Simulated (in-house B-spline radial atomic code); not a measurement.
Orbital energies and mean radii along the 85-electron series, configuration 1s2 2s2 2p6 3s2 3p6 3d10 4s2 4p6 4d10 4f14 5s2 5p6 5d10 6s2 6p1/2(2) 6p3/2(3). The effective charge is n√(-2ε), a non-relativistic measure. Computed with a radial B-spline atomic code at the basis-set limit: Dirac-Hartree-Fock, jj configuration that fills j = l - 1/2 first, finite nuclei.

```
 ion   Z  energy of 6p3/2 (Eh)  mean radius of 6p3/2 (bohr)  energy of 5p3/2 (Eh)  mean radius of 5p3/2 (bohr)  energy of 5p1/2 (Eh)  mean radius of 5p1/2 (bohr)  effective charge of 6p3/2
  At  85                -0.339                       2.7549               -4.7567                      0.92377               -5.8853                      0.84216                     4.9404
 Rn+  86              -0.68992                       2.4408               -5.5121                       0.8981               -6.7481                      0.81791                      7.048
Fr2+  87               -1.0944                       2.2262               -6.3431                      0.87378               -7.6948                      0.79491                     8.8767
Ra3+  88                     ?                            ?                     ?                            ?                     ?                            ?                          ?
Ac4+  89               -2.0399                       1.9324               -8.1969                      0.82882               -9.8061                      0.75227                     12.119
Th5+  90                     ?                            ?                     ?                            ?                     ?                            ?                          ?
Pa6+  91               -3.1477                         1.73               -10.278                      0.78824               -12.183                       0.7136                     15.054
 U7+  92                -3.758                       1.6488               -11.398                      0.76941               -13.466                      0.69558                     16.449
```

Q: Fill in the row of Ra3+.

A: energy of 6p3/2 (Eh): -1.5457; mean radius of 6p3/2 (bohr): 2.0634; energy of 5p3/2 (Eh): -7.2399; mean radius of 5p3/2 (bohr): 0.85071; energy of 5p1/2 (Eh): -8.7159; mean radius of 5p1/2 (bohr): 0.77306; effective charge of 6p3/2: 10.549.

Q: Fill in the row of Th5+.

A: energy of 6p3/2 (Eh): -2.5745; mean radius of 6p3/2 (bohr): 1.8233; energy of 5p3/2 (Eh): -9.2105; mean radius of 5p3/2 (bohr): 0.80802; energy of 5p1/2 (Eh): -10.962; mean radius of 5p1/2 (bohr): 0.73248; effective charge of 6p3/2: 13.615.

Q: How does the screening of 6p3/2 change?

A: Z less the effective charge goes from 80.06 at Z = 85 to 75.55 at Z = 92; as the effective charge is taken from the energy by the non-relativistic formula, relativistic binding enters this too.

Run times: 8 timed runs behind this took 1.1 to 1.9 s of wall time each (median 1.5 s), on one thread (processor not recorded).
